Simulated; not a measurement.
Starting geometry of a relaxation: GeH2, start shape: linear.

```xyz
3

Ge     0.0000     0.0000     0.0000
H      0.0000     0.0000     1.5186
H      0.0000     0.0000    -1.5186
```
Charge 0, spin multiplicity 1.

Problem. Does this structure survive relaxation with frozen-core CCSD(T)/def2-TZVP, restricted, and what comes out?

Solution. After 3 energy evaluations the energy has fallen by 0.012 eV and the intended bonds are there, in a shape that is linear. The end point (D∞h): saddle of order 2, 1668i, 528i cm⁻¹. The lowest imaginary mode moves mainly H2, H3. The symmetry of the start probably held the run here.
Followed downhill from there, the structure relaxes by a further 2.96 eV and now the bonds are those of the previous point, in a shape that is bent, 92° (now against before: Ge–H 1.59 against 1.49 Å; sorted bond angles differing by up to 88°). The end point (C2v): minimum.

Final distances Ge1–H2 1.587 Å, Ge1–H3 1.587 Å; angles at Ge1 92°.

The log notes that the restricted HF determinant, a minimum among restricted ones, is lowered by spin polarisation, as is common in HF with low-lying triplets, stretched bonds or diradicals. At the first point: This linear structure has bending modes that are not degenerate, as happens for one component of a Π or Δ state; one real determinant describes such a state only in part, and the triplet of the same configuration is expected lower. At the first point: The multiplicity was held at 1; other spin states were not compared, and one may lie lower. Bonds are judged by distance (1.2 times the sum of covalent radii, 1.32 for bridging hydrogen, 1.5 where pieces are held stiffly; atoms across a flat four-ring of two O, N, S or halogen bridges, and doubly bridged s-block atoms, are not joined).
